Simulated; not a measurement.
`CB[SiH](C)Cl` → `BC` + `C[Si]Cl`  (silylene formation by 1,1-elimination)

Computed with an electronic-structure code on PBE0-D4/def2-TZVP structures; ΔE is electronic, products minus reactants. CBS: MP2 limit from def2 TZ/QZ plus the TZ coupled-cluster correction, frozen cores. This one scheme is used for every species. Functionals use def2-TZVPP. HSE06 is defined as in plane-wave codes. Each species was taken in one conformer, which may not be the lowest.

`CB[SiH](C)Cl`:

Cartesian coordinates in Å:
```
C -1.842 -0.988 0.909
B -1.144 0.147 0.127
Si 0.825 0.557 0.253
C 1.687 0.495 -1.405
Cl 1.770 -0.795 1.520
H -2.165 -0.479 1.836
H -1.194 -1.805 1.232
H -2.756 -1.373 0.453
H -1.804 0.886 -0.556
H 1.034 1.900 0.868
H 1.249 1.233 -2.083
H 2.750 0.716 -1.292
H 1.589 -0.493 -1.861
```

`BC`:

Z-matrix (Å, degrees):
```
C
B 1 1.548
H 1 1.091 2 115.2
H 1 1.105 2 103.3 3 -114.8
H 1 1.091 2 115.2 3 130.4
H 2 1.199 1 120.9 3 -157.0
H 2 1.199 1 120.9 3 26.7
```

`C[Si]Cl`:

Cartesian coordinates in Å:
```
C 0.117 0.311 0.501
Si 0.697 -0.009 -1.266
Cl -0.771 -1.397 -1.817
H -0.912 0.687 0.499
H 0.760 1.033 1.010
H 0.110 -0.625 1.072
```

(1) Is it downhill or uphill in electronic energy at CCSD(T)/CBS, and by how much? (An estimate is asked.)

(2) What do these levels give: B97M-V, BHLYP-D4, ωB97X-V, ωB97M-V, PBE, revPBE, r2SCAN0, HSE06, SCS-MP2/def2-TZVPP, CCSD/def2-TZVPP, MP2/def2-QZVPP, CCSD/CBS(def2)? (An estimate is asked.)

Largest T1 diagnostic among the species: 0.012.

## Answers

(1) Computed: Uphill: ΔE = +41.8 kcal/mol.

(2) Computed: B97M-V 42.4, BHLYP-D4 42.6, ωB97X-V 44.5, ωB97M-V 39.6, PBE 40.1, revPBE 36.5, r2SCAN0 45.6, HSE06 42.9, SCS-MP2/def2-TZVPP 41.1, CCSD/def2-TZVPP 40.3, MP2/def2-QZVPP 44.0, CCSD/CBS(def2) 41.3 kcal/mol.

The D4 term adds +3.8 kcal/mol with B3LYP and +2.2 kcal/mol with PBE0; it sums over pairs of atoms, weighted by their polarisabilities, and B3LYP, whose exchange is more repulsive, gets the larger term. In def2-TZVPP, CCSD(T) changes the Hartree–Fock value by +3.5 kcal/mol (the triples alone add +0.5 kcal/mol) and MP2 changes it by +6.1 kcal/mol.

B3LYP here is the variant with VWN-RPA as its local correlation; programs differ in this.

Wall-clock times of runs on species here (6 to 13 atoms): PBE0-D4/def2-TZVPP single point (3 runs), 1.3 to 4.4 s each on 2 to 4 threads; wB97X-V/def2-TZVPP single point (3 runs), 3.6 to 9 s each on 2 to 4 threads; wB97M-V/def2-TZVPP single point (3 runs), 3.8 to 12 s each on 2 to 4 threads; CCSD(T)/def2-QZVPP single point, 6.5 s on one NVIDIA H100 GPU, with 2 threads; CCSD(T)/def2-TZVPP single point (3 runs), 7 to 70 s each on 2 to 4 threads; PBE0-D4/def2-TZVP vibrational analysis (3 runs), 38 to 89 s each on 2 to 4 threads. The processor was AMD EPYC 9R45 (where recorded). Some hosts and some GPUs were shared with other jobs. The program was a development build.
